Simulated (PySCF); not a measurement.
## CH3ClGeO

The system: CH3ClGeO, a germylene (divalent Ge1, bonded to 1 Cl + 1 O); neutral, singlet. The structure, one conformer, was relaxed in the gas phase by PBE0-D3(BJ)/def2-SVP. No frequency run checks that it is a minimum.

SMILES: C[O][Ge][Cl]

```
atom   x (Å)   y (Å)   z (Å)
 Ge1   1.730   1.064   0.631
 Cl2   2.411  -0.817  -0.342
  O3  -0.022   0.893   0.474
  C4  -0.844  -0.097  -0.085
  H5  -0.260  -0.919  -0.529
  H6  -1.505  -0.510   0.695
  H7  -1.479   0.352  -0.866
```

Shieldings: GIAO PBE0/pcSseg-2. Shifts are against computed references at the same level: C TMS (σ 184.1 ppm), H TMS (σ 31.24 ppm). Core levels by delta-SCF with SCAN, pcX-2 on the ionised atom and pcseg-1 elsewhere, spin-free X2C (2p3/2 is the spin-free 2p value less a third of a first-order spin-orbit splitting); from the vacuum level, for chosen atoms.

Give the shieldings and core levels atom by atom.


```
   atoms   bonded to  σ (ppm)  δ (ppm)  core level (eV)
     Ge1  1 Cl + 1 O   1103.1        -                -
     Cl2        1 Ge    582.7        -     2p3/2 205.15
      O3  1 C + 1 Ge     87.4        -        1s 538.06
      C4   1 O + 3 H    127.6     56.5        1s 292.36
H5 H6 H7         1 C    27.06     4.19                -
```

Values are those of this one static structure, with the three H of a rotating XH3 group averaged; atoms that internal rotation interchanges would show their mean in an NMR spectrum.

By CAM-B3LYP/def2-SVPD (TDDFT singlets, Tamm-Dancoff triplets, ionisation by delta-SCF), where does absorption start, and what does vertical ionisation take?

The lowest singlet lies at 4.75 eV (f 0.042), the strongest of the first 6 at 7.26 eV (f 0.307), the lowest triplet at 3.39 eV; vertical ionisation takes 10.46 eV.

Shieldings and excitations lack spin-orbit coupling, which matters at and next to atoms heavier than Zn.

Timing: 3 timed runs behind this (inputs of 7 atoms) took 12 to 59 s of wall time each, on one thread of Arm Neoverse V1. Among them: PBE0/pcSseg-2 NMR shielding, 21 s; TDDFT CAM-B3LYP/def2-SVPD, 59 s. Each time covers all that its run computed. The hosts were shared with other jobs, which can slow a run.
